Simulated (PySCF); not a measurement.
Cartesian coordinates in Å; atom numbers follow the order of the lines, from 1:
```xyz
11

Ti   -0.6715    0.0015   -0.4888
C    -0.5814   -0.0518    1.5343
H    -1.6048    0.0189    1.9402
H     0.0165    0.8089    1.8786
H    -0.1139   -0.9974    1.8546
C     1.2777    0.0315   -1.0283
H     1.3422   -0.0359   -2.1271
H     1.7773   -0.8380   -0.5693
H     1.7350    0.9710   -0.6772
Cl   -1.5840    1.8995   -1.0883
Cl   -1.4951   -1.8936   -1.1979
```

Geometry: PBE0-D3(BJ)/def2-SVP; GIAO shifts from PySCF 2.14.0 with density-fitted response routines, gas phase, non-relativistic, averaged over equivalent atoms.

At B3LYP/pcSseg-1 (pcSseg-2 on Ti) (185 basis functions, 38 s wall time on 1 thread of an Arm Neoverse N1, shared host):
```json
{"atoms": "Ti1", "δ (ppm)": "830.0"}
{"atoms": "C2/C6", "δ (ppm)": "86.3"}
{"atoms": "H3/H4/H5/H7/H8/H9", "δ (ppm)": "2.58"}
{"atoms": "Cl10/Cl11", "δ (ppm)": "721.2"}
```

Referencing at the same level of theory: ⁴⁹Ti (σ = -1001.30 ppm) vs TiCl4; ¹³C (σ = 179.24 ppm), ¹H (σ = 31.38 ppm) against TMS; HCl for ³⁵Cl (σ = 930.46 ppm).

Question: Predict the values at PBE/pcSseg-1 (pcSseg-2 on Ti) on the same geometry.

Answer: 
```csv
atoms,δ at PBE/pcSseg-1 (pcSseg-2 on Ti),change
Ti1,830.1,+0.1
C2/C6,81.4,-4.9
H3/H4/H5/H7/H8/H9,2.71,+0.13
Cl10/Cl11,757.3,+36.1
```

Scale: ⁴⁹Ti (σ = -987.14 ppm) vs TiCl4; ¹³C (σ = 180.03 ppm), ¹H (σ = 31.20 ppm) vs TMS; ³⁵Cl (σ = 933.68 ppm) vs HCl (reference shieldings calculated alike).

The largest change is at Cl10/Cl11 (chlorine bonded to Ti). Cost: 185 basis functions, 48 s wall time on 1 thread of an Arm Neoverse N1, shared host.
